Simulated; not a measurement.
**Nudged elastic band run: C₂H₈AlF**

Input file:

```yaml
crystal:
  periodic: [false, false, false]
  atoms:
    - { symbol: Al, position_ang: [0.00159, -0.263328, -0.065365] }
    - { symbol: F, position_ang: [-0.003493, -0.716773, 1.540445] }
    - { symbol: C, position_ang: [1.747439, -0.069401, -0.9178] }
    - { symbol: H, position_ang: [2.172937, -1.051251, -1.164347] }
    - { symbol: H, position_ang: [1.693591, 0.502542, -1.851581] }
    - { symbol: H, position_ang: [2.467249, 0.427358, -0.256447] }
    - { symbol: C, position_ang: [-1.743757, -0.057967, -0.917195] }
    - { symbol: H, position_ang: [-2.354536, -0.961302, -0.794333] }
    - { symbol: H, position_ang: [-2.309854, 0.764487, -0.461038] }
    - { symbol: H, position_ang: [-1.666455, 0.148847, -1.990809] }
    - { symbol: H, position_ang: [0.080545, 2.359107, 0.697375] }
    - { symbol: H, position_ang: [0.060545, 2.000579, 1.350794] }
basis:
  gaussian: { orbitals: "6-31G*" }
hamiltonian:
  xc: pbe0
  dispersion: d4
neb:
  order_check: false
  images: 3
  f_tol: 0.05
  max_iterations: 60
  climbing: true
  final_atoms:
    - { symbol: Al, position_ang: [0.00378496, -0.24010305, -0.03268869] }
    - { symbol: F, position_ang: [0.00373621, -0.66154284, 1.58213771] }
    - { symbol: C, position_ang: [1.74627051, -0.11080137, -0.90441482] }
    - { symbol: H, position_ang: [2.1605285, -1.10834308, -1.1011192] }
    - { symbol: H, position_ang: [1.69420241, 0.41382023, -1.86555657] }
    - { symbol: H, position_ang: [2.47441483, 0.41157063, -0.27248729] }
    - { symbol: C, position_ang: [-1.74088332, -0.03281201, -0.88456952] }
    - { symbol: H, position_ang: [-2.19227849, -1.01112955, -1.09482003] }
    - { symbol: H, position_ang: [-2.44449836, 0.5042189, -0.23760393] }
    - { symbol: H, position_ang: [-1.67783288, 0.5057842, -1.83710592] }
    - { symbol: H, position_ang: [0.06026734, 2.35816438, 0.56792224] }
    - { symbol: H, position_ang: [0.05808929, 2.05407157, 1.25000501] }
  initial_path:
    images:
      - { positions_ang: [[0.00159, -0.263328, -0.065365], [-0.003493, -0.716773, 1.540445], [1.747439, -0.069401, -0.9178], [2.172937, -1.051251, -1.164347], [1.693591, 0.502542, -1.851581], [2.467249, 0.427358, -0.256447], [-1.743757, -0.057967, -0.917195], [-2.354536, -0.961302, -0.794333], [-2.309854, 0.764487, -0.461038], [-1.666455, 0.148847, -1.990809], [0.080545, 2.359107, 0.697375], [0.060545, 2.000579, 1.350794]] }
      - { positions_ang: [[0.00095761, -0.13416349, -0.03429491], [-0.00064275, -0.37360886, 1.78853031], [1.72642731, -0.03120065, -0.95376279], [2.1038035, -1.04415124, -1.1688068], [1.63084817, 0.51485834, -1.90608374], [2.47145362, 0.48245216, -0.3242094], [-1.72516994, -0.02519604, -0.95188247], [-2.31063737, -0.94345956, -0.78140456], [-2.31009819, 0.82399298, -0.56535016], [-1.58616741, 0.11039186, -2.03357328], [0.08256445, 2.05487056, 0.65125937], [0.06246199, 1.64811193, 1.44927743]] }
      - { positions_ang: [[0.00032522, -0.00499898, -0.00322481], [0.00220751, -0.03044472, 2.03661562], [1.70541562, 0.0069997, -0.98972558], [2.03467, -1.03705149, -1.17326661], [1.56810534, 0.52717469, -1.96058648], [2.47565824, 0.53754633, -0.3919718], [-1.70658287, 0.00757493, -0.98656995], [-2.26673874, -0.92561713, -0.76847611], [-2.31034237, 0.88349897, -0.66966232], [-1.50587982, 0.07193672, -2.07633756], [0.0845839, 1.75063412, 0.60514375], [0.06437898, 1.29564487, 1.54776086]] }
      - { positions_ang: [[0.00205509, -0.12255101, -0.01795675], [0.00297186, -0.34599378, 1.80937666], [1.72584307, -0.05190084, -0.9470702], [2.09759925, -1.07269728, -1.1371929], [1.63115387, 0.47049746, -1.91307152], [2.47503654, 0.47455848, -0.33222954], [-1.7237331, -0.01261854, -0.93556973], [-2.22950861, -0.96837334, -0.93164807], [-2.37742036, 0.69385893, -0.45363313], [-1.59185635, 0.28886046, -1.95672174], [0.07242562, 2.05439925, 0.586533], [0.06123413, 1.67485822, 1.39888294]] }
      - { positions_ang: [[0.00378496, -0.24010305, -0.03268869], [0.00373621, -0.66154284, 1.58213771], [1.74627051, -0.11080137, -0.90441482], [2.1605285, -1.10834308, -1.1011192], [1.69420241, 0.41382023, -1.86555657], [2.47441483, 0.41157063, -0.27248729], [-1.74088332, -0.03281201, -0.88456952], [-2.19227849, -1.01112955, -1.09482003], [-2.44449836, 0.5042189, -0.23760393], [-1.67783288, 0.5057842, -1.83710592], [0.06026734, 2.35816438, 0.56792224], [0.05808929, 2.05407157, 1.25000501]] }
```

Launched with:

```bash
$ dft run input.yaml --threads 1 --pin off --max-ram 2048MiB --backend cpu --events-out ev --progress --plain --runs-dir out
```

Output, in part (warnings, iteration lines, the closing report on the highest movable image, with atoms numbered from 0):

```
NEB end point (image 0): max|allowed force component| = 1.200e-2 eV/Å (the criterion of neb.relax_end_points is 1.000e-2)
NEB end point (image 4): max|allowed force component| = 2.031e-2 eV/Å (the criterion of neb.relax_end_points is 1.000e-2)
NEB iter   1: max|band force component| = 2.819e0 eV/Å  barrier→ = 1.8529 eV  barrier← = 1.8546 eV  Δτ_max = 0.2000 Å  (118 SCF iters)
NEB iter   2: max|band force component| = 2.039e0 eV/Å  barrier→ = 1.0863 eV  barrier← = 1.0880 eV  Δτ_max = 0.2000 Å  (78 SCF iters)
NEB iter   3: max|band force component| = 1.604e0 eV/Å  barrier→ = 0.6820 eV  barrier← = 0.6838 eV  Δτ_max = 0.0938 Å  (78 SCF iters)
NEB iter   4: max|band force component| = 1.406e0 eV/Å  barrier→ = 0.3755 eV  barrier← = 0.3773 eV  Δτ_max = 0.1599 Å  (69 SCF iters)
NEB iter   5: max|band force component| = 1.298e0 eV/Å  barrier→ = 0.2155 eV  barrier← = 0.2173 eV  Δτ_max = 0.0829 Å  (72 SCF iters)
NEB iter   6: max|band force component| = 4.441e-1 eV/Å  barrier→ = 0.0897 eV  barrier← = 0.0914 eV  CI = image 2  Δτ_max = 0.1315 Å  (69 SCF iters)
NEB iter   7: max|band force component| = 2.957e-1 eV/Å  barrier→ = 0.0438 eV  barrier← = 0.0456 eV  CI = image 2  Δτ_max = 0.1654 Å  (69 SCF iters)
NEB iter   8: max|band force component| = 5.945e-1 eV/Å  barrier→ = 0.0323 eV  barrier← = 0.0340 eV  CI = image 3  Δτ_max = 0.0827 Å  (72 SCF iters)
NEB iter   9: max|band force component| = 5.745e-1 eV/Å  barrier→ = 0.0252 eV  barrier← = 0.0270 eV  CI = image 2  Δτ_max = 0.1612 Å  (70 SCF iters)
NEB iter  10: max|band force component| = 1.718e-1 eV/Å  barrier→ = 0.0085 eV  barrier← = 0.0103 eV  CI = image 2  Δτ_max = 0.1507 Å  (68 SCF iters)
NEB iter  11: max|band force component| = 1.887e-1 eV/Å  barrier→ = 0.0103 eV  barrier← = 0.0121 eV  CI = image 2  Δτ_max = 0.1212 Å  (68 SCF iters)
NEB iter  12: max|band force component| = 1.229e0 eV/Å  barrier→ = 0.0029 eV  barrier← = 0.0046 eV  CI = image 1  Δτ_max = 0.1650 Å  (69 SCF iters)
NEB iter  13: max|band force component| = 6.327e-1 eV/Å  barrier→ = 0.0136 eV  barrier← = 0.0154 eV  CI = image 2  Δτ_max = 0.1973 Å  (69 SCF iters)
NEB iter  14: max|band force component| = 9.019e-1 eV/Å  barrier→ = 0.0039 eV  barrier← = 0.0057 eV  CI = image 1  Δτ_max = 0.1635 Å  (71 SCF iters)
NEB iter  15: max|band force component| = 2.159e-1 eV/Å  barrier→ = 0.0044 eV  barrier← = 0.0062 eV  CI = image 1  Δτ_max = 0.0997 Å  (69 SCF iters)
NEB iter  16: max|band force component| = 1.713e-1 eV/Å  barrier→ = 0.0045 eV  barrier← = 0.0062 eV  CI = image 1  Δτ_max = 0.0500 Å  (69 SCF iters)
NEB iter  17: max|band force component| = 1.164e-1 eV/Å  barrier→ = 0.0002 eV  barrier← = 0.0020 eV  CI = image 1  Δτ_max = 0.0500 Å  (70 SCF iters)
NEB iter  18: max|band force component| = 1.513e-2 eV/Å  barrier→ = -0.0008 eV  barrier← = 0.0009 eV  CI = image 1  Δτ_max = 0.0000 Å  (142 SCF iters)
Total energy: -11511.09990018 eV, -423.0251188277 hartree
Atom 0 at     0.001149    -0.259091    -0.054725 Å, force     0.000974    -0.000563     0.005717 eV/Å
Atom 1 at    -0.003536    -0.703384     1.553829 Å, force     0.000818     0.004670    -0.007846 eV/Å
Atom 2 at     1.748867    -0.105155    -0.912846 Å, force    -0.015123     0.000116     0.006291 eV/Å
Atom 3 at     2.221291    -1.089799    -1.022368 Å, force     0.002274    -0.000762    -0.003545 eV/Å
Atom 4 at     1.685741     0.340703    -1.912047 Å, force     0.005596     0.000224    -0.000081 eV/Å
Atom 5 at     2.434322     0.505451    -0.312733 Å, force     0.003145    -0.002365    -0.002545 eV/Å
Atom 6 at    -1.744281    -0.030169    -0.900531 Å, force     0.008839     0.005721     0.007704 eV/Å
Atom 7 at    -2.260093    -0.993203    -1.006043 Å, force    -0.001108    -0.002435    -0.003164 eV/Å
Atom 8 at    -2.397858     0.609353    -0.294829 Å, force    -0.002856    -0.003501    -0.002416 eV/Å
Atom 9 at    -1.670904     0.413250    -1.900090 Å, force    -0.001816    -0.000884    -0.000812 eV/Å
Atom 10 at     0.069291     2.360265     0.630454 Å, force    -0.000374    -0.000959     0.000575 eV/Å
Atom 11 at     0.061812     2.034676     1.301627 Å, force    -0.000371     0.000737     0.000123 eV/Å
Dipole moment:     0.002469     0.158384    -0.327714 e Å
```

The forces met the threshold. The highest image is an end point: on this band no image between the ends rises above it. So few images can step over the top or miss a turn of the path.

Final band:

```json
{"image": "0", "path coordinate (Å)": "0.00", "energy (kJ/mol)": "0.0"}
{"image": "1", "path coordinate (Å)": "0.52", "energy (kJ/mol)": "-0.1"}
{"image": "2", "path coordinate (Å)": "0.66", "energy (kJ/mol)": "-0.1"}
{"image": "3", "path coordinate (Å)": "0.80", "energy (kJ/mol)": "-0.2"}
{"image": "4", "path coordinate (Å)": "0.95", "energy (kJ/mol)": "-0.2"}
```

Run time: 110 s on 1 thread of Intel(R) Xeon(R) 6975P-C (Granite Rapids), on a shared host, peak memory 0.17 GiB.
